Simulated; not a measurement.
The gradient vanishes at this geometry of [GaH2]+ (point group D∞h).

```xyz
3

Ga     0.0001     0.0001     0.0003
H      0.3543    -1.4737     0.0028
H     -0.3544     1.4736    -0.0030
```
Charge +1, spin multiplicity 1.

Is this stationary point a minimum or a saddle point for frozen-core MP2/def2-TZVP, restricted? Give the evidence from the Hessian.

Minimum. Modes (cm⁻¹): 689, 689, 2176, 2248.
